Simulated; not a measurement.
Values are calculated unless marked as measured or tabulated.
The nuclear charge of the bohrium ion Bh+ is varied continuously with 106 electrons held in [Rn] 5f14 6d4 7s2. Code: a radial shooting solver on a logarithmic mesh with Libxc functionals. Model: Dirac Kohn-Sham, BLYP, spin-unpolarised, spherical densities, point nucleus; open shells are shared between the two j in proportion to 2j + 1. By the Hellmann-Feynman theorem dE/dZ = E(electron-nucleus)/Z, the electronic potential at the nucleus.

Z,E (hartree),E(electron-nucleus)/Z (hartree),HOMO,e(HOMO) (eV),<r> HOMO (bohr)
106.5,-41355.5771,-1056.77,6d5/2,-7.286,2.274
107,-41886.6986,-1067.74,6d5/2,-12.117,2.125
107.5,-42423.3456,-1078.87,6d5/2,-17.443,2.010
108,-42965.5998,-1090.17,6d5/2,-23.203,1.917

The central difference of E at Z = 107 is -1067.769 hartree, to compare with the third column; the second derivative is -22.1 hartree.

Cost: 4 timed runs behind this took 0.3 to 0.32 s of wall time each, on one thread (processor not recorded).
